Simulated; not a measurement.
Species: the darmstadtium ion Ds11+. Configuration: [Hg] 5f14 6p5 (not the ground configuration). Method: non-relativistic Kohn-Sham, PBE, spin-polarised, spherical densities, point nucleus; open shells are filled with parallel spins first (spin-orbit coupling, left out, can overturn this in heavy ions); relativity is left out, which matters for an element this heavy; computed with a radial shooting solver on a logarithmic mesh with Libxc functionals.

Radial electron density D(r) = 4 pi r^2 rho(r):

```
   r/bohr * D(r) (the largest magnitude, 209, reaches the edge; | marks zero)
0.0005255 |*
0.0007009 |*
0.0009274 | *
 0.001237 |   *
  0.00165 |     *
   0.0022 |         *
 0.002911 |             *
 0.003883 |                    *
 0.005179 |                           *
 0.006908 |                                 *
  0.00914 |                                     *
  0.01219 |                                    *
  0.01626 |                                   *
  0.02169 |                                     *
  0.02869 |                                             *
  0.03827 |                                                      *
  0.05104 |                                                     *
  0.06808 |                                                *
  0.09007 |                                                     *
   0.1201 |                                                     *
   0.1602 |                                         *
   0.2137 |                                           *
   0.2828 |                                     *
   0.3771 |                  *
    0.503 |                  *
   0.6709 |               *
   0.8877 |       *
    1.184 |   *
    1.579 |*
    2.106 *
    2.787 *
```

D(r) has 5 maxima, at r = 0.0104, 0.0425, 0.105, 0.230, 0.545 bohr, and minima at 0.0172, 0.0675, 0.175, 0.422 bohr, inside which lie 1.88, 11.33, 31.68, 61.90 electrons.

The calculation behind this took 0.29 s (wall time) on one thread (processor not recorded).
